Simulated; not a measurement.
Geometry optimisation, DFT PBE, scalar-relativistic, plane waves, PAW.

Input:

```yaml
accuracy: low
crystal:
  lattice:
    - [7.67918, 0.0, 0.0]
    - [0.0, 7.67918, 0.0]
    - [0.0, 0.0, 18.254362]
  atoms:
    - { symbol: H, position: [0.409392, 0.0, 0.0547814] }
    - { symbol: H, position: [0.090608, 0.0, 0.0547814] }
    - { symbol: H, position: [0.909392, 0.0, 0.0547814] }
    - { symbol: H, position: [0.590608, 0.0, 0.0547814] }
    - { symbol: H, position: [0.409392, 0.5, 0.0547814] }
    - { symbol: H, position: [0.090608, 0.5, 0.0547814] }
    - { symbol: H, position: [0.909392, 0.5, 0.0547814] }
    - { symbol: H, position: [0.590608, 0.5, 0.0547814] }
    - { symbol: Si, position: [0.25, 0.0, 0.1021948] }
    - { symbol: Si, position: [0.75, 0.0, 0.1021948] }
    - { symbol: Si, position: [0.25, 0.5, 0.1021948] }
    - { symbol: Si, position: [0.75, 0.5, 0.1021948] }
    - { symbol: Si, position: [0.25, 0.25, 0.1765605] }
    - { symbol: Si, position: [0.75, 0.25, 0.1765605] }
    - { symbol: Si, position: [0.25, 0.75, 0.1765605] }
    - { symbol: Si, position: [0.75, 0.75, 0.1765605] }
    - { symbol: Si, position: [0.0, 0.25, 0.2509263] }
    - { symbol: Si, position: [0.5, 0.25, 0.2509263] }
    - { symbol: Si, position: [0.0, 0.75, 0.2509263] }
    - { symbol: Si, position: [0.5, 0.75, 0.2509263] }
    - { symbol: Si, position: [0.0, 0.0, 0.3252921] }
    - { symbol: Si, position: [0.5, 0.0, 0.3252921] }
    - { symbol: Si, position: [0.0, 0.5, 0.3252921] }
    - { symbol: Si, position: [0.5, 0.5, 0.3252921] }
    - { symbol: Si, position: [0.25, 0.0969069, 0.3974666] }
    - { symbol: Si, position: [0.75, 0.0969069, 0.3974666] }
    - { symbol: Si, position: [0.25, 0.4030931, 0.3777453] }
    - { symbol: Si, position: [0.75, 0.4030931, 0.3777453] }
    - { symbol: H, position: [0.25, 0.4689802, 0.4521857] }
    - { symbol: H, position: [0.75, 0.4689802, 0.4521857] }
    - { symbol: Br, position: [0.4218629, 0.891244, 0.4614986], spin: 1.0 }
magnetization:
  spin_polarized: true
basis:
  ecutwfc: 420.0
kpoints:
  mp_grid: { grid: [1, 1, 1] }
hamiltonian:
  xc: pbe
  pseudopotentials: { kind: paw, paw: { folder: soft_1 } }
scf:
  occupations: { method: fermi_dirac, width: 0.05 }
  lower_state_search: "off"
relax:
  f_tol: 0.08
  max_steps: 25
  adjacent_minimum: "off"
  constraints: [{ sites: [0, 1, 2, 3, 4, 5, 6, 7, 8, 9, 10, 11] }]
```

Run as:

```bash
$ dft run input.yaml --threads 2 --pin off --max-ram 5120MiB --backend cpu --events-out ev --progress --plain --runs-dir out
```

Q: Where does it end, and by what steps?

A: The forces met the threshold. The threshold is loose, so the end isn't yet a minimum. The force dipped under the threshold on the way, but the program's further checks kept it going. Limits of this set-up: coarse k mesh, thin slab, slab without dipole correction, low accuracy level. After 12 steps the energy has fallen by 2.368 eV; Br31 moved furthest, 1.81 Å.

```json
{"step": "0", "energy less start (eV)": "0.0000", "largest force component (eV/Å)": "1.929", "accepted": "yes"}
{"step": "1", "energy less start (eV)": "-1.3388", "largest force component (eV/Å)": "0.899", "accepted": "yes"}
{"step": "2", "energy less start (eV)": "-1.7866", "largest force component (eV/Å)": "0.676", "accepted": "yes"}
{"step": "3", "energy less start (eV)": "-1.9795", "largest force component (eV/Å)": "0.548", "accepted": "yes"}
{"step": "4", "energy less start (eV)": "-2.1186", "largest force component (eV/Å)": "0.363", "accepted": "yes"}
{"step": "5", "energy less start (eV)": "-2.2109", "largest force component (eV/Å)": "0.250", "accepted": "yes"}
{"step": "6", "energy less start (eV)": "-2.2776", "largest force component (eV/Å)": "0.181", "accepted": "yes"}
{"step": "7", "energy less start (eV)": "-2.3248", "largest force component (eV/Å)": "0.129", "accepted": "yes"}
{"step": "8", "energy less start (eV)": "-2.3538", "largest force component (eV/Å)": "0.069", "accepted": "yes"}
{"step": "9", "energy less start (eV)": "-2.3538", "largest force component (eV/Å)": "0.069", "accepted": "yes"}
{"step": "10", "energy less start (eV)": "-2.3652", "largest force component (eV/Å)": "0.138", "accepted": "yes"}
{"step": "11", "energy less start (eV)": "-2.3678", "largest force component (eV/Å)": "0.070", "accepted": "yes"}
{"step": "12", "energy less start (eV)": "-2.3678", "largest force component (eV/Å)": "0.070", "accepted": "yes"}
```

```xyz
31
Lattice="7.6792 0.0000 0.0000 0.0000 7.6792 0.0000 0.0000 0.0000 18.2544" Properties=species:S:1:pos:R:3
H 3.144 0.000 1.000
H 0.696 0.000 1.000
H 6.983 0.000 1.000
H 4.535 0.000 1.000
H 3.144 3.840 1.000
H 0.696 3.840 1.000
H 6.983 3.840 1.000
H 4.535 3.840 1.000
Si 1.920 0.000 1.866
Si 5.759 0.000 1.866
Si 1.920 3.840 1.866
Si 5.759 3.840 1.866
Si 1.929 1.920 3.146
Si 5.769 1.916 3.144
Si 1.916 5.761 3.248
Si 5.756 5.762 3.251
Si 0.008 1.934 4.422
Si 3.851 1.934 4.424
Si 0.000 5.754 4.622
Si 3.832 5.753 4.622
Si -0.010 0.068 5.849
Si 3.831 0.068 5.849
Si 0.009 3.776 5.865
Si 3.835 3.775 5.865
Si 1.911 0.738 7.011
Si 5.752 0.770 6.911
Si 1.921 3.160 7.040
Si 5.761 3.158 7.032
H 1.929 3.581 8.485
H 5.767 3.572 8.476
Br 1.913 7.801 9.206
```

The run took 35 s on 2 threads of AMD EPYC 9R45 96-Core Processor (Zen 5) (shared host), peak memory 1.1 GiB.
